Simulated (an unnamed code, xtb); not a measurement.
Breaking the Sb1–Sb2 bond in Sb2 (multiplicity 1 held). Energies count from the point at 2.488 Å.


R- and RO- levels are restricted; in cc, def2 and unpolarised 6-31G sets they are followed outwards from rest. U- levels take the lowest unrestricted solution at each point, which mixes spins at long bonds. Active spaces are followed from rest. Levels need not reach the same state.

Correlated levels freeze the cores. Filled d and f shells under p-block atoms count as core.

Run with the unnamed code; xtb for the GFN methods. Each number belongs to the level named beside it. In def2 rows elements past Kr take small-core potentials, without spin–orbit coupling. The GFN methods have no spin term and hold the electronic entropy of 300 K.

```
level                                  energy at R = 9.952 Å (kcal/mol)
-------------------------------------  --------------------------------
GFN2-xTB                                                          76.68
R-HF/def2-SVP                                                    291.70
U-SCS-MP2/def2-SVP                                                26.05
U-CCSD/def2-SVP                                                   36.73
R-CCSD(T)/def2-SVP                                              -126.69
U-CCSD(T)/def2-SVP                                                42.39
R-CCSDT/def2-SVP                                                 -12.29
SC-NEVPT2 on CASSCF(10,8)/def2-SVP                                  ___
FIC-MRCISD+Q on CASSCF(10,8)/def2-SVP                               ___
```

The negative R-CCSD(T) and R-CCSDT values are not the bond's true energy but a failure of the method: on a closed-shell reference, coupled cluster breaks down as the triple bond is pulled apart, and the curve turns over.

Q: What belongs in the gaps?

A: 
- SC-NEVPT2 on CASSCF(10,8)/def2-SVP, energy at R = 9.952 Å (kcal/mol): 48.43
- FIC-MRCISD+Q on CASSCF(10,8)/def2-SVP, energy at R = 9.952 Å (kcal/mol): 47.08

Doubts at one or more of the structures used: a restricted determinant that unrestricted orbitals would lower (R-HF/def2-SVP, R-CCSD(T)/def2-SVP, R-CCSDT/def2-SVP); a spin-contaminated determinant (U-SCS-MP2/def2-SVP, U-CCSD/def2-SVP, U-CCSD(T)/def2-SVP); T1 above 0.05 (U-CCSD/def2-SVP, U-CCSD(T)/def2-SVP); other coupled-cluster roots lie near (R-CCSD(T)/def2-SVP, R-CCSDT/def2-SVP).
